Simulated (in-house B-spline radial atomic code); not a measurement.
How numerical settings move a run on neutral nobelium, [Rn] 5f14 7s2. Computed with a B-spline radial code for spherical atoms: Dirac-Kohn-Sham PBE, spherical fractional occupations, Fermi nucleus of rms radius 5.89892 fm.

Command:
```bash
python run_scf.py task.json out
```
Settings of the sound reference run:
```
Z                102
electrons        102
configuration    [Rn] 5f14 7s2
hamiltonian      dirac
method           pbe,pbe
spin_polarised   False
nucleus          fermi
rms_radius       5.898924
mass_number      259
atomic_mass      259.101
speed_of_light   137.036
knot_spacing     0.22
spline_order     8
gauss_points     12
box_radius       50
max_iterations   70
damping          0.5
damped_steps     3
diis_vectors     10
tolerance        1e-08
start            Thomas-Fermi
```

Time taken, with all properties: 2.4 s on 1 thread of Intel(R) Xeon(R) Platinum 8375C CPU @ 2.90GHz, on a shared host.

It converges in 13 iterations to -36759.715462 hartree, with 7s1/2 at -4.13654 eV. The other runs change the listed settings, some to values that make no sense; their results aren't properties of the atom or ion. Radii are in bohr (the nuclear one in fm), a minus after a letter asks for a j subshell, and «unchanged» means within 1e-8 hartree. The run stops when the residual is below 10 × tolerance × max(1, Z/10), or a noise floor if that is larger, and the energy moves by less than 1e-8 × √|E| hartree; so very loose and very tight tolerances often act alike.

| changed settings | outcome |
| --- | --- |
| method = scan,scan | stopped with error: meta-GGAs are not served with the Dirac Hamiltonian |
| box_radius = 15, first_knot = 9.8e-05, max_iterations = 50, damping = 0.2, tolerance = 0.001 | converged in 13 iterations, energy -1.08e-04 hartree from the reference, 7s1/2 level +9.0e-04 eV (the program warns: 7s1/2 reaches the box edge) |
| damping = 0.8 | converged in 13 iterations, energy unchanged, 7s1/2 level -7.4e-06 eV |
| max_iterations = 8, damping = 0.2, diis_vectors = 1, start = bare nucleus | not converged after 8 iterations, last residual 5.3e+00, last energy +1.87e+03 hartree from the reference |
| gauss_points = 4 | converged in 13 iterations, energy +1.65e-04 hartree from the reference |
| first_knot = 9.8e-06, max_iterations = 100, diis_vectors = 20, start = bare nucleus | converged in 16 iterations, energy -2.54e-06 hartree from the reference, 7s1/2 level +4.9e-05 eV |
| damping = 0 | converged in 14 iterations, energy unchanged, 7s1/2 level +1.8e-05 eV |
| gauss_points = 3 | converged in 13 iterations, energy +6.73e-02 hartree from the reference, 7s1/2 level -1.1e-05 eV |
| max_iterations = 5 | not converged after 5 iterations, last residual 1.7e-01, last energy +7.86e-01 hartree from the reference |
| gauss_points = 6 | converged in 13 iterations, energy +3.64e-07 hartree from the reference |
| max_iterations = 2 | not converged after 2 iterations, last residual 8.8e-01, last energy +9.35e+01 hartree from the reference |
| gauss_points = 5 | converged in 13 iterations, energy -8.03e-06 hartree from the reference |
| gauss_points = 16, first_knot = 0.0098, max_iterations = 50, damped_steps = 0, start = bare nucleus | converged in 14 iterations, energy +4.20e+01 hartree from the reference, 7s1/2 level +5.7e-03 eV |
| gauss_points = 16 | converged in 13 iterations, energy unchanged |

Task: What happens with gauss_points = 5, box_radius = 10, max_iterations = 8, start = bare nucleus?

Result: Not converged after 8 iterations, last residual 5.1e-01, last energy +2.21e+01 hartree from the reference.

Task: What happens with damping = 0.95?

Result: Converged in 14 iterations, energy unchanged, 7s1/2 level +4.4e-06 eV.

Task: What happens with max_iterations = 12?

Result: Not converged after 12 iterations, last residual 2.9e-06, last energy +0.00e+00 hartree from the reference.

Task: What happens with max_iterations = 3?

Result: Not converged after 3 iterations, last residual 7.6e-01, last energy +1.86e+01 hartree from the reference.
